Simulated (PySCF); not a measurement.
**Identify the compound**

An unknown has the formula C$_{11}$H$_{12}$. Its calculated NMR data are:

1H NMR (400 MHz, computed): δ 7.72 (d, 1H), 7.67 (m, 1H), 7.55 (m, 1H), 7.53 (m, 1H), 7.44 (m, 1H), 6.05 (m, 1H), 5.86 (m, 1H), 5.58 (m, 1H), 5.52 (m, 1H), 5.36 (m, 1H), 3.50 (d, 2H).

13C{1H} NMR (computed): δ 147.6, 145.0, 144.7, 141.8, 134.4, 134.0, 132.8, 132.6, 122.9, 121.3, 45.6.

Method: geometry from GFN2-xTB, NMR shieldings at PBE0/pcSseg-1/GIAO, in PySCF (non-relativistic, isolated molecule, rapidly exchanging positions averaged, one computed conformer).

Shifts are taken against calculated references (same method and geometry level): 1H (31.72 ppm), 13C (186.93 ppm) against TMS.

Q: Which of these isomers gave the spectra?
A. C=CC#C/C=C\C#CC(C)C
B. C=CC#C/C=C/C#CC(C)C
C. C#C[C@@]1(C#CC)[C@@H]2CC[C@H]1C2
D. C=C[C@@H](C)c1cccc2c1C2
E. CC1=Cc2ccccc2CC1
F. C=CCc1ccccc1C=C

A: F. 

1. The formula gives 6 degrees of unsaturation (1 ring in the answer).
2. 11 carbon signals for 11 carbons: no two carbons are equivalent.
3. Carbon types of the structure: 2 × C, 6 × CH, 3 × CH2, which accounts for all hydrogens.
4. δC 147.6, 145.0: alkene CH; the olefinic region.
5. δC 144.7, 141.8: substituted aromatic carbon.
6. δC 134.4, 134.0, 132.8, 132.6: aromatic CH; the aromatic region.
7. δC 122.9, 121.3: terminal =CH2 carbon; the olefinic region.
8. δH 7.72, 7.55, 7.53, 7.44: hydrogen on an aromatic CH; ring-current deshielding.

The others: C=C[C@@H](C)c1cccc2c1C2 would give 10 signals for carbon-bound and other non-exchanging H, not 11; CC1=Cc2ccccc2CC1 would give 8 signals for carbon-bound and other non-exchanging H, not 11; C#C[C@@]1(C#CC)[C@@H]2CC[C@H]1C2 would give 9 carbon signals, not 11; C=CC#C/C=C\C#CC(C)C would give 10 carbon signals, not 11; C=CC#C/C=C/C#CC(C)C would give 10 carbon signals, not 11.

Shifts are as computed. Against solution values, carbons near 30 ppm lie about +3 ppm off and those near 130 ppm about +5 ppm. Of 1211 compounds with measured shifts, 218 miss one by over three times the rms of a fit or turn the order of signals round; such compounds aren't used in these exercises. No couplings were computed; multiplicities are counted from neighbouring protons, with m where these are inequivalent, close in shift, in a saturated or five-membered ring or joined by F or P, and br s for small geminal =CH2 splittings.

Time and hardware: 6 timed runs behind this (PBE0/pcSseg-1 NMR shielding; inputs of 23 atoms) needed 35 s to 3.6 min of wall time each (median 59 s), on one thread of AMD EPYC 9R45 or Intel Xeon at 2.5 GHz (where recorded). Some hosts were shared, so the times are rough.
